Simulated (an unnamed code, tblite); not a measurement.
Cost and result up the ladder for Ga(TeMe2)H3 (C₂H₉GaTe) (13 atoms). Charge 0, multiplicity 1. Geometry: PBE-D4/def2-SVP.

```tsv
atom	x (Å)	y (Å)	z (Å)
Ga1	0.292	2.166	-0.444
Te2	-1.252	-0.154	-0.266
C3	-0.540	-0.683	1.712
C4	0.207	-1.380	-1.301
H5	0.539	-0.444	1.758
H6	-0.732	-1.754	1.904
H7	-1.096	-0.057	2.435
H8	1.211	-1.080	-0.951
H9	0.005	-2.448	-1.102
H10	0.103	-1.163	-2.380
H11	-0.532	3.103	0.538
H12	0.173	2.411	-2.010
H13	1.623	1.482	0.108
```

The unnamed code on 2 threads of AMD EPYC 7R13 on a shared host; xTB runs through tblite. Times are rough, summed over both states, and most runs start from the orbitals of an earlier one. PBE0-D4/def2-TZVP serves as the yardstick here, not as an exact answer. The other state is a doublet.

In the def2 sets Te takes a core potential; there is no spin–orbit coupling. The xTB rows come from tblite. HOMO above LUMO, or a gap near zero within one spin, warns that the state may not be the lowest or that an electron is smeared out.

Run but left out: PBE-D4/def2-TZVP (charge +1 doublet: an occupied level 0.00 eV above an empty one).

Raw xTB energies of ions are shifted by several eV.

```tsv
level	functions	wall time
GFN2-xTB	35	-
GFN1-xTB	44	-
PBE0-D4/def2-TZVP	214	23 s
B97M-V/def2-TZVP	214	41 s
```

Problem. Estimate what each level gives for the vertical IE (eV).

Solution. 
```tsv
level	vertical IE (eV)	difference from PBE0-D4/def2-TZVP (eV)	remarks
GFN2-xTB	13.36	4.45	–
GFN1-xTB	14.08	5.17	–
PBE0-D4/def2-TZVP	8.91	0.00	–
B97M-V/def2-TZVP	8.83	-0.09	gap within one spin near zero (+1 doublet)
```
